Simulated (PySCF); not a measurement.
Cl₂Ni (SMILES [Cl][Ni][Cl]), triplet, at a GFN2-xTB geometry (such geometries of metal compounds can be far from the true shape).

The PySCF input:
```python
from pyscf import gto, scf, dft

mol = gto.M(
    atom='''
Ni    0.00000000    0.00000000    0.00000000
Cl    0.00000000    0.00000000    1.93482584
Cl   -0.00000000   -0.00000000   -1.93482584
''',
    basis='def2-svp',
    spin=2,
    verbose=4,
)

mf = dft.UKS(mol)
mf.xc = 'pbe0'
mf.kernel()
mf.analyze()
```

Question: What does this run give for the HOMO energy, <S^2>, number of basis functions, total energy, dipole moment, nuclear repulsion energy?

Answer: 
```
Property                           Value
-------------------------  -------------
HOMO energy                     -8.25 eV
<S^2>                              2.004
number of basis functions             67
total energy               -2427.7459 Eh
dipole moment                     0.00 D
nuclear repulsion energy     299.8941 Eh
```

These values belong to the state on which the SCF converged, which isn't shown to be the lowest.
